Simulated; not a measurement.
Gas-phase electronic energies from the program, PBE0-D4/def2-TZVP geometries. CCSD(T)/CBS is the MP2 limit (def2-TZVPP, def2-QZVPP) plus CCSD(T) − MP2 in def2-TZVPP, frozen cores. This one scheme is used for every species. DFT in def2-TZVPP. One conformer a species, not always the lowest.

Consider the ligand exchange at a B–C bond: `C=CCB(F)F` + CH₃OH → `COB(F)F` + `C=CC`.

`C=CCB(F)F`:

```xyz
11

C     1.537   -0.756   -0.815
C     0.822    0.207   -0.251
C    -0.670    0.271   -0.252
B    -1.331    0.297    1.164
F    -2.599   -0.033    1.335
F    -0.676    0.679    2.246
H     1.067   -1.579   -1.343
H     2.620   -0.755   -0.769
H     1.337    1.010    0.272
H    -1.003    1.200   -0.743
H    -1.104   -0.541   -0.844
```

CH₃OH:

```xyz
6

C    -0.052   -0.270    0.227
O    -0.112    1.056   -0.246
H    -0.527   -0.281    1.208
H     0.980   -0.626    0.344
H    -0.592   -0.970   -0.422
H     0.304    1.091   -1.110
```

`COB(F)F`:

```xyz
8

C    -1.006   -0.221    0.360
O    -0.042    0.732   -0.050
B     1.192    0.391   -0.438
F     2.036    1.337   -0.808
F     1.619   -0.867   -0.471
H    -1.309    0.008    1.383
H    -1.876   -0.140   -0.293
H    -0.614   -1.239    0.318
```

`C=CC`:

Z-matrix (Å, degrees):
```
C
C 1 1.490
H 1 1.095 2 111.0
H 1 1.095 2 111.0 3 118.3
H 1 1.092 2 111.5 3 -120.8
C 2 1.325 1 125.1 3 120.8
H 2 1.088 1 116.2 3 -59.2
H 6 1.084 2 121.6 1 -180.0
H 6 1.086 2 121.4 1 0.0
```

CCSD(T)/CBS gives -1.29 eV.

(1) Another level gave -1.32 eV. Which?
A. BHLYP-D4/def2-TZVPP
B. revPBE-D4/def2-TZVPP
C. PBE0-D4/def2-TZVPP
D. CCSD(T)/def2-TZVPP

Largest T1 diagnostic among the species: 0.012.

Answers

(1) D. CCSD(T)/def2-TZVPP -1.32, revPBE-D4 -1.23, BHLYP-D4 -1.39, PBE0-D4 -1.27 eV.

At CCSD(T), def2-SVP lies −0.18 eV from the extrapolated value and def2-TZVPP −0.02 eV. In def2-TZVPP, CCSD(T) changes the Hartree–Fock value by +0.14 eV (the triples alone add +0.01 eV) and MP2 changes it by +0.14 eV. From BLYP to BHLYP (50 % exact exchange), in def2-TZVPP and without D4, ΔE moves by −0.07 eV.

CCSD(T)/CBS has its own doubt, a few kJ/mol and more with outer-core shells, so smaller differences from it don't rank the levels.

Wall times of runs on species here (6 to 11 atoms): revPBE-D4/def2-TZVPP single point (4 runs), 0.8 to 2 s each on 2 to 4 threads; BHLYP-D4/def2-TZVPP single point (4 runs), 1.1 to 2.7 s each on 2 to 4 threads; CCSD(T)/def2-SVP single point (4 runs), 0.55 to 4.2 s each on 2 to 4 threads; MP2/def2-QZVPP single point (3 runs), 7.5 to 25 s each on 2 to 4 threads; CCSD(T)/def2-TZVPP single point (4 runs), 6.5 s to 1.9 min each on 2 to 4 threads; CCSD(T)/def2-QZVPP single point, 87 s on 2 threads. The processor was AMD EPYC 9R45 (where recorded). Some hosts were shared with other jobs. The program was a development build.
